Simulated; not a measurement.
Initial-state core-level shifts of neutral bohrium when its valence configuration changes from [Rn] 5f14 6d5 7s2. All-electron calculation, scalar-relativistic Kohn-Sham, PBE, spin-polarised, spherical densities, finite nucleus; open shells are filled with parallel spins first (spin-orbit coupling, left out, can overturn this in heavy ions); Fermi nuclear charge, rms radius 5.97 fm (estimated from 0.836 A^(1/3) + 0.57 fm). Program: a radial shooting solver on a logarithmic mesh with Libxc functionals. Shifts are changes of the shell-averaged eigenvalues in eV (positive: less bound); the change of the density at the nucleus, which sets a Mossbauer isomer shift, is in e/bohr^3, on a base of 2.567e+07.

| valence | 3s | 3p | 3d | 5s | density at nucleus |
|---|---|---|---|---|---|
| 5f13.5 6d5.5 7s2 | -4.123 | -4.126 | -4.116 | -3.838 | +266 |
| 5f14 6d4 7s2 7p1 | -3.651 | -3.650 | -3.656 | -3.639 | +225 |
| 5f14 6d3 7s2 7p2 | -7.308 | -7.304 | -7.319 | -7.272 | +449 |
| 5f14 6d6 7s1 | +1.140 | +1.139 | +1.145 | +1.137 | -795 |
| 5f12 6d5 7s2 7p2 | -24.099 | -24.104 | -24.080 | -22.733 | +1543 |
| 5f12.5 6d5.5 7s2 7p1 | -16.098 | -16.103 | -16.080 | -15.140 | +1030 |
| 5f14 6d5 7s1 7p1 | -1.805 | -1.805 | -1.804 | -1.814 | -688 |
| 5f13.5 6d6.5 7s1 | -2.866 | -2.869 | -2.854 | -2.587 | -566 |
| 5f13.5 6d5.5 7s1 7p1 | -5.956 | -5.959 | -5.947 | -5.679 | -456 |

Time and hardware: 10 timed runs behind this took 0.37 to 0.39 s of wall time each (median 0.38 s), on one thread (processor not recorded).
